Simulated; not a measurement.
Input:

Input:
```yaml
crystal:
  periodic: [false, false, false]
  atoms:
    - {symbol: C, position_ang: [-1.10485391, -0.53470661, -0.27247360]}
    - {symbol: C, position_ang: [0.11171883, 0.37963817, -0.22241493]}
    - {symbol: C, position_ang: [1.37470197, -0.38992525, 0.14433413]}
    - {symbol: C, position_ang: [-0.07301903, 1.68595872, 0.79525153]}
    - {symbol: O, position_ang: [-1.28097650, 2.03680988, 0.85260196]}
    - {symbol: H, position_ang: [-1.14894476, -1.15328074, 0.62748541]}
    - {symbol: H, position_ang: [-1.99932511, 0.09166496, -0.29454276]}
    - {symbol: H, position_ang: [-1.11765900, -1.19991215, -1.14777746]}
    - {symbol: H, position_ang: [0.25661649, 0.83285822, -1.21786730]}
    - {symbol: H, position_ang: [1.60107025, -1.18783322, -0.57598657]}
    - {symbol: H, position_ang: [2.22677497, 0.28813732, 0.18536184]}
    - {symbol: H, position_ang: [1.26322668, -0.84789633, 1.12846354]}
basis:
  gaussian:
    orbitals: def2-TZVP
hamiltonian:
  xc: b3lyp
  dispersion: d3bj
total_charge: -1
relax: {f_tol: 0.002, max_steps: 150}
```

Which total energy does the run end on?

-231.92429 Eh (B3LYP-D3(BJ)/def2-TZVP). The basis has 197 functions. The run takes about 2.2 core-minutes (a rough figure).

It need not be the lowest isomer of its formula. Whether it binds its extra electron was not tested at this geometry.
